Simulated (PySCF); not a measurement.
C4H9NSi, SMILES C1[SiH](N)CC=C1. Atoms are numbered in the order given.

```xyz
15

N      2.0650    -0.5391     0.5249
Si     0.7829     0.0185    -0.5012
C     -0.6472    -1.2273    -0.5010
C     -1.7160    -0.5050     0.2751
C     -1.5372     0.7915     0.5752
C     -0.2771     1.4771     0.1181
H      1.8447    -0.8465     1.4663
H      2.9598    -0.0627     0.5095
H      1.4098     0.2931    -1.8300
H     -0.3657    -2.1897    -0.0401
H     -0.9868    -1.4716    -1.5238
H     -2.6271    -1.0323     0.5802
H     -2.2984     1.3474     1.1349
H     -0.4886     2.2042    -0.6876
H      0.2013     2.0541     0.9283
```

Coordinates come from a PBE0-D3(BJ)/def2-SVP optimisation. Other conformers were not sampled.

Level of theory: HF/def2-TZVP (PySCF).

Atomic charges (e):

```
atom  Löwdin    IAO  meta-Löwdin
----  ------  -----  -----------
N1     -0.29  -0.90          [?]
Si2     0.31   1.23         1.04
C3     -0.34  -0.56          [?]
C4     -0.19  -0.14          [?]
C5     -0.19  -0.14          [?]
C6     -0.35  -0.57          [?]
H7      0.15   0.26         0.23
H8      0.15   0.26         0.23
H9     -0.05  -0.20        -0.16
H10     0.13   0.13          [?]
H11     0.13   0.13          [?]
H12     0.13   0.13         0.10
H13     0.13   0.13         0.10
H14     0.13   0.13          [?]
H15     0.13   0.12          [?]
```

Complete the blanks. (The exact figures need the calculation; the answer reports its results.)


- N1, meta-Löwdin: -0.78
- C3, meta-Löwdin: -0.45
- C4, meta-Löwdin: -0.11
- C5, meta-Löwdin: -0.11
- C6, meta-Löwdin: -0.47
- H10, meta-Löwdin: 0.10
- H11, meta-Löwdin: 0.10
- H14, meta-Löwdin: 0.10
- H15, meta-Löwdin: 0.10

Computed Mayer and Wiberg (Löwdin basis) orders of the bonds:
```json
[
 {"bond": "N1–Si2", "Mayer": "1.07", "Wiberg": "1.46"},
 {"bond": "Si2–C3", "Mayer": "0.96", "Wiberg": "1.02"},
 {"bond": "C3–C4", "Mayer": "0.94", "Wiberg": "1.24"},
 {"bond": "C4–C5", "Mayer": "1.97", "Wiberg": "2.02"},
 {"bond": "Si2–C6", "Mayer": "0.92", "Wiberg": "1.02"},
 {"bond": "C5–C6", "Mayer": "0.94", "Wiberg": "1.24"},
 {"bond": "N1–H7", "Mayer": "0.92", "Wiberg": "0.96"},
 {"bond": "N1–H8", "Mayer": "0.92", "Wiberg": "0.96"},
 {"bond": "Si2–H9", "Mayer": "0.99", "Wiberg": "0.91"},
 {"bond": "C3–H10", "Mayer": "0.97", "Wiberg": "0.86"},
 {"bond": "C3–H11", "Mayer": "0.96", "Wiberg": "0.85"},
 {"bond": "C4–H12", "Mayer": "0.97", "Wiberg": "0.85"},
 {"bond": "C5–H13", "Mayer": "0.97", "Wiberg": "0.85"},
 {"bond": "C6–H14", "Mayer": "0.96", "Wiberg": "0.86"},
 {"bond": "C6–H15", "Mayer": "0.97", "Wiberg": "0.86"}
]
```
